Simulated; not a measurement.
Spin polarisation of the 5f6 shell in Pu. Start: [Rn] 5f(up 3, down 3) 7s2; electrons of 5f are moved from spin down to spin up, other shells keep equal spins. Calculated with a radial shooting solver on a logarithmic mesh with Libxc functionals: scalar-relativistic Kohn-Sham, PBE, spin-polarised, spherical densities, finite nucleus; Fermi nuclear charge, rms radius of each element as measured or else 0.836 A^(1/3) + 0.57 fm.

moment (Bohr magnetons),E - E(0) (eV),e(5f up) (eV),e(5f down) (eV),7s down minus up (eV),6p down minus up (eV)
0,0.000,-1.989,-1.989,0.000,0.000
1,-0.128,-2.233,-1.720,0.068,0.407
2,-0.513,-2.450,-1.425,0.136,0.814
3,-1.153,-2.638,-1.104,0.207,1.223
4,-2.047,-2.793,-0.753,0.279,1.635
5,-3.194,-2.907,-0.367,0.356,2.048

At moment 5 the spin-polarisation energy is -3.194 eV and the 5f exchange splitting 2.540 eV, that is 0.508 eV per Bohr magneton; E = -I m^2/4 would give I = 0.511 eV.

Time and hardware: 7 timed runs behind this took 0.39 to 0.5 s of wall time each (median 0.46 s), on one thread (processor not recorded).
